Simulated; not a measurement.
C$_{4}$H$_{7}$ClO$_{3}$Ti, SMILES `[CH3][Ti-]1([OH])([Cl])[O]C=CC=[O+]1` at its PBE0-D4/def2-TZVP geometry, where that method's forces vanish. Charge 0, multiplicity 1.

```xyz
16

C    -2.1518    0.3529   -0.7290
Ti   -0.1466    0.0212   -1.1301
O     0.0422   -1.4739   -2.0823
Cl   -0.0799    1.5835   -2.7424
O     1.3518    0.9282   -0.1955
C     1.8572    0.8549    0.9651
C     1.4417   -0.0038    1.9651
C     0.4166   -0.9135    1.7145
O    -0.2238   -0.9974    0.6371
H    -2.6818    0.5697   -1.6570
H    -2.5867   -0.5084   -0.2218
H    -2.1938    1.2312   -0.0743
H     0.1761   -1.5476   -3.0297
H     2.6975    1.5302    1.1573
H     1.9406   -0.0001    2.9233
H     0.1407   -1.6273    2.4998
```

(1) What forces (eV/Å) does B3LYP-D4/def2-TZVPP give on these atoms in the Gaussian-basis code of the program? (Best estimate.)

Results:

(1) The calculation gave: 
```
C1  -0.288  0.037  0.053
Ti2 -0.010  0.131  0.007
O3   0.027 -0.301 -0.181
Cl4  0.020  0.184 -0.190
O5   0.007  0.099 -0.183
C6   0.299  0.155  0.255
C7   0.057 -0.004  0.124
C8   0.050 -0.153  0.387
O9  -0.150 -0.102 -0.119
H10  0.021 -0.019  0.066
H11  0.014  0.061 -0.035
H12  0.000 -0.048 -0.033
H13  0.013 -0.040 -0.046
H14 -0.052 -0.045 -0.004
H15 -0.033 -0.001 -0.059
H16  0.024  0.046 -0.042
```

B3LYP here is the variant with VWN-RPA as its local correlation; programs differ in this.

Wall-clock times of runs on this molecule (16 atoms): PBE0-D4/def2-TZVPP single point, 5.5 s; B3LYP-D4/def2-TZVPP single point, 9.5 s; PBE0-D4/def2-TZVP relaxation, 43 s; PBE0-D4/def2-TZVP vibrational analysis, 5 min. They ran on one NVIDIA H100 GPU, with 4 threads of AMD EPYC 7R13. The hosts and some GPUs were shared, so the times are rough. The program was a development build.
